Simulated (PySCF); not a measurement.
Compound: C4H6Se.
Structure used (GFN2-xTB), in Å, numbered top down from 1:
```xyz
11
C4H6Se angstrom
C      0.8998   -0.6975    0.2288
C      1.5476    0.4200   -0.0627
Se     0.4485    1.8530   -0.6351
C     -1.0901    0.7220   -0.1064
C     -0.5858   -0.7150    0.0247
H      1.3943   -1.5973    0.5589
H      2.6104    0.5783   -0.0060
H     -1.8798    0.8309   -0.8483
H     -1.4463    1.1106    0.8497
H     -1.0883   -1.2169    0.8544
H     -0.8049   -1.2854   -0.8840
```

The closed-shell SCF was solved with PySCF and density fitting under several settings on one GFN2-xTB geometry (grid level 2 and gas phase unless stated).

```json
{"settings": "PBE0/pcSseg-1", "basis functions": "139", "SCF cycles": "12", "E (Eh)": "-2556.8145", "HOMO (eV)": "-5.71", "LUMO (eV)": "0.15", "dipole (D)": "1.62"}
{"settings": "PBE0/def2-SVPD", "basis functions": "169", "SCF cycles": "12", "E (Eh)": "-2556.6968", "HOMO (eV)": "-5.72", "LUMO (eV)": "-0.12", "dipole (D)": "1.70"}
{"settings": "HCTH407/pcSseg-1, grid level 1", "basis functions": "139", "SCF cycles": "12", "E (Eh)": "-2558.5994", "HOMO (eV)": "-4.75", "LUMO (eV)": "-0.86", "dipole (D)": "1.41"}
{"settings": "BLYP/def2-TZVPP, grid level 4, energy threshold 1e-11 Eh", "basis functions": "256", "SCF cycles": "13", "E (Eh)": "-2557.5785", "HOMO (eV)": "-4.51", "LUMO (eV)": "-0.76", "dipole (D)": "1.52"}
{"settings": "X3LYP/pcSseg-1, IEF-PCM acetone, fitting basis def2-universal-jkfit", "basis functions": "139", "SCF cycles": "10", "E (Eh)": "-2557.1498", "HOMO (eV)": "-5.58", "LUMO (eV)": "0.10", "dipole (D)": "2.13"}
{"settings": "PBE0/def2-TZVPP, energy threshold 1e-11 Eh", "basis functions": "256", "SCF cycles": "12", "E (Eh)": "-2557.1499", "HOMO (eV)": "-5.70", "LUMO (eV)": "0.07", "dipole (D)": "1.68"}
{"settings": "PBE0/def2-SVP, IEF-PCM tetrahydrofuran", "basis functions": "118", "SCF cycles": "11", "E (Eh)": "-2556.6901", "HOMO (eV)": "-5.69", "LUMO (eV)": "0.33", "dipole (D)": "2.11"}
{"settings": "PBE/def2-TZVP, damping 0.3 at the start, DIIS from the seventh cycle", "basis functions": "208", "SCF cycles": "20", "E (Eh)": "-2557.0499", "HOMO (eV)": "-4.66", "LUMO (eV)": "-0.87", "dipole (D)": "1.58"}
{"settings": "BLYP/Sadlej pVTZ, start guess atom", "basis functions": "214", "SCF cycles": "13", "E (Eh)": "-2557.4970", "HOMO (eV)": "-4.56", "LUMO (eV)": "-0.94", "dipole (D)": "1.55"}
```

Problem. Estimate the row for these settings: PBE0/pcSseg-0, energy threshold 1e-11 Eh.

Solution. 
```
                                settings  basis functions  SCF cycles      E (Eh)  HOMO (eV)  LUMO (eV)  dipole (D)
PBE0/pcSseg-0, energy threshold 1e-11 Eh               73          11  -2554.0379      -5.77       0.36        1.71
```

Problem. Over all rows, what range does the HOMO–LUMO gap span?

Solution. From 3.62 eV (BLYP/Sadlej pVTZ, start guess atom) to 6.13 eV (PBE0/pcSseg-0, energy threshold 1e-11 Eh). The functional of the narrowest has no exact exchange, that of the widest 25 % exact exchange.

Problem. And the dipole moment?

Solution. From 1.41 D (HCTH407/pcSseg-1, grid level 1) to 2.13 D (X3LYP/pcSseg-1, IEF-PCM acetone, fitting basis def2-universal-jkfit); the largest is 1.51 times the smallest, and the median is 1.65 D.

Problem. Compare two rows with the functional PBE0: PBE0/def2-TZVPP, energy threshold 1e-11 Eh and PBE0/def2-SVPD. Which energy is lower, and by how much?

Solution. PBE0/def2-TZVPP, energy threshold 1e-11 Eh (256 functions) lies 0.4531 Eh or 284 kcal/mol below PBE0/def2-SVPD (169 functions).

Cycle counts include a coarse-grid stage where the run had one. One conformer (not necessarily the lowest) at the GFN2-xTB geometry, without vibrations or thermal averaging.

Timing: 10 timed runs behind this (inputs of 11 atoms) took 8.1 to 52 s of wall time each (median 14 s), on one thread of Arm Neoverse V2 (where recorded). Among them: TDDFT PBE0/pcSseg-0, 8.1 s; X3LYP/pcSseg-1 NMR shielding, 10 s; HCTH407/pcSseg-1 NMR shielding, 13 s; TDDFT PBE0/def2-SVPD, 15 s; BLYP/Sadlej pVTZ indirect spin-spin coupling, 32 s; BLYP/def2-TZVPP indirect spin-spin coupling, 52 s. The times give a sense of scale, and aren't a controlled comparison. Some hosts were shared with other jobs, which can slow a run.
